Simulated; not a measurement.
All-electron calculation, scalar-relativistic Kohn-Sham, LB94 model potential, spin-polarised, spherical densities, finite nucleus; open shells are filled with parallel spins first (spin-orbit coupling, left out, can overturn this in heavy ions); Fermi nuclear charge, rms radius of each element as measured or else 0.836 A^(1/3) + 0.57 fm. Program: a radial shooting solver on a logarithmic mesh with Libxc functionals. Response by self-consistent Sternheimer equations with the Hartree and adiabatic LDA kernel, the relativistic mass of each level held fixed and spin-orbit coupling left out. For heavy and open-shell atoms this level of theory can miss by tens of per cent. Rank At+, Gd2+, Se3+, As2+, Mg3+, Tb3+, Nb3+, O+ (NIST ground configurations) by static dipole polarisability, largest first.

Answer. At+ 23.04, Gd2+ 11.32, As2+ 9.112, Se3+ 5.960, Nb3+ 5.827, Tb3+ 5.435, O+ 2.597, Mg3+ 0.3574 bohr^3.

Timing: 8 timed runs behind this needed 0.28 to 4 s of wall time each (median 1.4 s), on one thread (processor not recorded).
